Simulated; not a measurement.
Results of a calculation; reference values are marked as such.
Species: the terbium ion Tb2+. Configuration: [Kr] 4d10 4f9 5s2 5p5 5f1 (not the ground configuration). Level of theory: non-relativistic Kohn-Sham, BP86, spin-polarised, spherical densities, point nucleus; open shells are filled with parallel spins first (spin-orbit coupling, left out, can overturn this in heavy ions); relativity is left out, which matters for an element this heavy (a radial shooting solver on a logarithmic mesh with Libxc functionals).

Normalised radial functions P(r) = r R(r), r in bohr:

r           5s up  5s down    5p up
0.001247   0.0356   0.0350   0.0008
0.001464   0.0411   0.0404   0.0011
0.001718   0.0475   0.0467   0.0015
0.002016   0.0546   0.0537   0.0020
0.002366   0.0626   0.0615   0.0027
0.002754   0.0709   0.0697   0.0036
0.003232   0.0805   0.0792   0.0049
0.003793   0.0909   0.0894   0.0067
0.004451   0.1018   0.1001   0.0090
0.005223   0.1131   0.1111   0.0121
0.006129   0.1242   0.1220   0.0162
0.007192   0.1345   0.1322   0.0215
0.00844    0.1433   0.1409   0.0284
0.009905   0.1495   0.1470   0.0372
0.01162    0.1517   0.1491   0.0484
0.01364    0.1483   0.1458   0.0623
0.01601    0.1377   0.1353   0.0792
0.01878    0.1179   0.1159   0.0992
0.02204    0.0875   0.0860   0.1221
0.02587    0.0458   0.0450   0.1471
0.03036   -0.0068  -0.0067   0.1725
0.03534   -0.0646  -0.0635   0.1948
0.04147   -0.1288  -0.1266   0.2125
0.04867   -0.1885  -0.1853   0.2193
0.05711   -0.2327  -0.2288   0.2094
0.06702   -0.2487  -0.2445   0.1770
0.07865   -0.2244  -0.2206   0.1181
0.0923    -0.1527  -0.1500   0.0326
0.1083    -0.0360  -0.0353  -0.0725
0.1271     0.1089   0.1071  -0.1822
0.1492     0.2502   0.2460  -0.2728
0.175      0.3449   0.3391  -0.3164
0.2054     0.3512   0.3451  -0.2879
0.2411     0.2448   0.2404  -0.1761
0.2829     0.0366   0.0356   0.0059
0.332     -0.2202  -0.2168   0.2173
0.3896    -0.4406  -0.4334   0.3959
0.4535    -0.5347  -0.5262   0.4761
0.5322    -0.4575  -0.4510   0.4240
0.6245    -0.2020  -0.2007   0.2284
0.7329     0.1678   0.1624  -0.0708
0.8601     0.5511   0.5398  -0.4034
1.009      0.8484   0.8345  -0.6930
1.184      0.9944   0.9834  -0.8796
1.39       0.9751   0.9717  -0.9339
1.631      0.8246   0.8299  -0.8627
1.914      0.6067   0.6183  -0.7025
2.246      0.3874   0.4008  -0.5047
2.636      0.2124   0.2237  -0.3176
3.093      0.0985   0.1060  -0.1731
3.63       0.0380   0.0421  -0.0809
4.26       0.0120   0.0137  -0.0321
4.999      0.0030   0.0035  -0.0104
5.82       0.0006   0.0007  -0.0029
6.83       0.0001   0.0001  -0.0006
8.015      0.0000   0.0000  -0.0001
9.405      0.0000   0.0000  0.0000
11.04      0.0000   0.0000  0.0000
12.95      0.0000   0.0000  0.0000
15.2       0.0000   0.0000  0.0000
17.84      0.0000   0.0000  0.0000

5s up: eigenvalue -63.607 eV, 4 radial nodes at r = 0.0298, 0.113, 0.290, 0.684 bohr, <r> = 1.40 bohr, 90 % of the charge inside 2.00 bohr. 5s down: eigenvalue -60.898 eV, 4 radial nodes at r = 0.0298, 0.113, 0.290, 0.685 bohr, <r> = 1.41 bohr, 90 % of the charge inside 2.03 bohr. 5p up: eigenvalue -45.842 eV, 3 radial nodes at r = 0.0972, 0.282, 0.708 bohr, <r> = 1.55 bohr, 90 % of the charge inside 2.26 bohr.

Run time: the calculation behind this needed 0.25 s of wall time on one thread (processor not recorded).
